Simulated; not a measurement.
Calculated with an electronic-structure code (gas phase, PBE0-D4/def2-TZVP geometries, no zero-point term in ΔE). CCSD(T)/CBS is the MP2 limit (def2-TZVPP, def2-QZVPP) plus CCSD(T) − MP2 in def2-TZVPP, frozen cores. This one scheme is used for every species. DFT in def2-TZVPP. For Ge outer-core shells are correlated without core-valence functions, which leaves a few kJ/mol of doubt a bond. Scalar relativity is left out up to krypton. One conformer a species, not always the lowest.

`[AlH2][SiH2][GeH3]` + CH₃SH → `CS[SiH2][GeH3]` + `[AlH3]`  (cleavage of the Si–Al bond)

```csv
species,BHLYP energy (Eh)
`[AlH2][SiH2][GeH3]`,-2613.10045
CH₃SH,-438.69868
`CS[SiH2][GeH3]`,-2807.61031
`[AlH3]`,-244.20359
```

Question: Work out ΔE.

Answer: ΔE = (-2807.61031) + (-244.20359) − (-2613.10045) − (-438.69868) = -0.01477 Eh = -38.8 kJ/mol. CCSD(T)/CBS gives -41.5 kJ/mol.

Largest T1 diagnostic among the species: 0.012.

At CCSD(T), def2-SVP lies +9.6 kJ/mol from the extrapolated value and def2-TZVPP +4.3 kJ/mol. The D4 term adds −8.4 kJ/mol with B3LYP and −4.6 kJ/mol with PBE0; it sums over pairs of atoms, weighted by their polarisabilities, and B3LYP, whose exchange is more repulsive, gets the larger term.

B3LYP here is the variant with VWN-RPA as its local correlation; programs differ in this.

Wall times of runs on species here (4 to 12 atoms): PBE0-D4/def2-TZVPP single point (4 runs), 0.35 to 4.1 s each; PBE0-D4/def2-TZVP vibrational analysis (4 runs), 6 s to 2.7 min each. They ran on 2 to 4 threads of Arm Neoverse V2 or Intel Xeon 6975P-C (where recorded). Some hosts were shared, and the program was a development build.
